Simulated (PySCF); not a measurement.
**Worked example: chemical shift, span and skew from a shielding tensor**

Al2(mu-F)2(Br)4 (Al₂Br₄F₂), SMILES [F][Al]([Br])[Br].[F][Al]([Br])[Br] (of the two monomers; the molecule is their bridged dimer), neutral, multiplicity 1. Atoms are numbered in the order given.

```xyz
8

Al     0.0000     0.0000     1.4113
Al     0.0000     0.0000    -1.4113
F     -1.1719     0.0000     0.0000
Br     0.0000     1.9855     2.4370
Br     0.0000    -1.9855     2.4370
F      1.1719     0.0000     0.0000
Br     0.0000     1.9855    -2.4370
Br     0.0000    -1.9855    -2.4370
```

The structure is a stationary point at B3LYP-D3(BJ)/def2-SVP. The isomer is the one that the SMILES or the coordinates give; other isomers of the formula were not compared.

GIAO shieldings from HF/pcSseg-1 (PySCF), non-relativistic, no solvent. The symmetric part of the tensor of F3 has the principal values 322.5, 358.4, 374.9 ppm. The same nucleus in CFCl3 has σ = 238.5 ppm at this level (PySCF, at its B3LYP-D3(BJ)/def2-TZVP geometry). Without spin–orbit terms, shifts of atoms bonded to Cl or Br come out too high.

**Question.** Work out the isotropic shielding, the ¹⁹F shift against CFCl3, the span and the skew.

**Answer.** 
σ(iso) = (σ11 + σ22 + σ33)/3 = 351.9 ppm. δ = σ(ref) − σ(iso) = 238.5 − (351.9) = -113.4 ppm.
Span Ω = σ33 − σ11 = 52.4 ppm. Skew κ = 3(σ(iso) − σ22)/Ω = -0.37. Tumbling in solution averages the tensor to δ; in a static solid the shielding alone would spread this spin-1/2 line over Ω.
